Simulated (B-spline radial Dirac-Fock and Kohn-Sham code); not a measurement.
# L3 emission of Rn

System: atomic radon in the configuration [Xe] 4f14 5d10 6s2 6p6.

The computed values come from a B-spline atomic structure program: independent-particle radiative and Coulomb Auger rates from relativistic LDA hole-state orbitals, with Dirac-Fock energies.

| line | multipole | energy (eV) | width (meV) | share (%) | tabulated share (%) |
| --- | --- | --- | --- | --- | --- |
| Lℓ | E1 | 10128.1 | 109 | 4.19 | 4.30 |
| L3-M2 | E2 | 10453.5 | 1.33 | 0.0513 | – |
| L3-M3 | E2 | 11074.4 | 1.20 | 0.0464 | – |
| Lα2 | E1 | 11596.6 | 203 | 7.84 | 7.81 |
| Lα1 | E1 | 11724.6 | 1790 | 68.9 | 68.7 |
| Lβ6 | E1 | 13512.7 | 27.4 | 1.06 | 1.08 |
| Lβ15 | E1 | 14046.2 | 38.8 | 1.50 | 1.51 |
| Lβ2 | E1 | 14075.5 | 353 | 13.6 | 13.7 |
| L3-N7 | E2 | 14388.0 | 2.17 | 0.0836 | – |
| Lβ7 | E1 | 14395.3 | 6.46 | 0.249 | 0.251 |
| L3-O4 | E1 | 14562.1 | 6.13 | 0.236 | – |
| Lβ5 | E1 | 14566.6 | 55.4 | 2.14 | – |
| L3-P1 | E1 | 14589.6 | 1.10 | 0.0425 | – |

The listed lines hold 100.0 % of the radiative rate. The radiative width is 2.59 eV in the length form and 2.63 eV in the velocity form; the two differ because the transition energies are not eigenvalue differences of the potential that gave the orbitals. Tabulated shares: Scofield radiative rates as tabulated in xraylib 4.2.
